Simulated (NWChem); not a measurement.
Isomers of C2H3FO2Si, each optimised at PBE0/def2-SVP with NWChem, gas phase unless a solvent is named. Flexible species stand in one conformer each, which need not be the lowest.  Relative energies count from the lowest isomer at each level and are electronic, without zero-point energy, on those geometries.

A: C=C1O[SiH](F)O1
B: C1C(O[Si@@H]1F)=O
C: O1[SiH2][C@H](C1=O)F
D: O=C1OC[Si@H]1F

```csv
quantity,A,B,C,D
"relative energy, PBE0/def2-SVP (kcal/mol)",7.0,0.0,57.2,[?]
"relative energy, PW6B95/def2-TZVP (kcal/mol)",0.5,0.0,62.8,[?]
"relative energy, BLYP/def2-TZVP (kcal/mol)",1.6,0.0,60.9,[?]
"dipole (D), PBE0/def2-SVP",1.64,3.69,4.18,[?]
"orbital gap (eV), PBE0/def2-SVP",6.98,8.11,7.43,[?]
```

### Question
What belongs in the gaps?

### Answer

- relative energy, PBE0/def2-SVP (kcal/mol), D: 40.6
- relative energy, PW6B95/def2-TZVP (kcal/mol), D: 43.2
- relative energy, BLYP/def2-TZVP (kcal/mol), D: 39.2
- dipole (D), PBE0/def2-SVP, D: 3.78
- orbital gap (eV), PBE0/def2-SVP, D: 6.53
